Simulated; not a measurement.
Reactions of orthosilicic acid, H₄O₄Si.

Program: an electronic-structure code. Geometries: PBE0-D4/def2-TZVP. ΔE: electronic, gas phase. CCSD(T)/CBS is the MP2 limit (def2-TZVPP, def2-QZVPP) plus CCSD(T) − MP2 in def2-TZVPP, frozen cores. Small cases extrapolate CCSD(T) itself. Functionals use def2-TZVPP. No spin–orbit coupling; open shells (•) take unrestricted orbitals. Spin–orbit coupling would lower the free atoms: a little for O, Si. One conformer a species, not always the lowest.

| reaction | r2SCAN-D4 (kJ/mol) | MP2/CBS(def2) (kJ/mol) | ωB97M-V (kJ/mol) | ωB97X-V (kJ/mol) | CCSD(T)/CBS(def2) (kJ/mol) |
| --- | --- | --- | --- | --- | --- |
| `O[Si](O)(O)O` → 4 H• + 4 O• + Si• | 3758 | 3922 | 3769 | 3753 | 3791 |
| `O[Si](O)(O)O` + `O[SiH2]S` → `O[SiH2]S[Si](O)(O)O` + H₂O | 40 | 36 | 42 | 44 | 42 |
| `O[Si](O)(O)O` + `C=COCCCC` → `C=CO[Si](O)(O)O` + `CCCCO` | 31 | 34 | 29 | 29 | 29 |
| `O[Si](O)(O)O` + `CCS` → `CCS[Si](O)(O)O` + H₂O | 53 | 46 | 55 | 55 | 52 |
| `O[Si](O)(O)O` + `O[SiH2]C[SiH](O)Cl` → `O[SiH](Cl)[Si](O)(O)O` + `OC[SiH2]O` | 282 | 302 | 288 | 274 | 288 |
| `O[Si](O)(O)O` + `O[SiH2]O` → `O[SiH2]O[Si](O)(O)O` + H₂O | -20 | -24 | -21 | -20 | -24 |
| `O[Si](O)(O)O` + `C[SiH](O)N[SiH2]O` → `O[SiH2]N[Si](O)(O)O` + `C[SiH](O)O` | -2 | -3 | -3 | -3 | -3 |
| `O[Si](O)(O)O` → `OO` + `O[Si]O` | 718 | 752 | 697 | 704 | 723 |
| `O[Si](O)(O)O` + `N[Si](O)(O)O` → `O[Si](O)(O)N[Si](O)(O)O` + H₂O | 29 | 25 | 27 | 29 | 25 |
| `O[Si](O)(O)O` + `[OH]`• → `[O][Si](O)(O)O`• + H₂O | 7 | 21 | 14 | 14 | 16 |

Largest T1 diagnostic: 0.015, for `[O][Si](O)(O)O`•.

Extrapolated directly: `O[Si](O)(O)O` → 4 H• + 4 O• + Si•; `O[Si](O)(O)O` → `OO` + `O[Si]O`.

Wall times of runs on species here (2 to 19 atoms): PBE0-D4/def2-TZVPP single point (23 runs), 0.2 to 14 s each on 2 to 4 threads, plus one NVIDIA H100 GPU for 10 of the runs; PBE0-D4/def2-TZVP vibrational analysis (14 runs), 0.8 s to 4.1 min each on 2 to 4 threads, plus one NVIDIA H100 GPU for one of the runs. They ran on various AMD EPYC, Arm Neoverse and Intel Xeon processors (where recorded). Some hosts and some GPUs were shared with other jobs. The program was a development build.
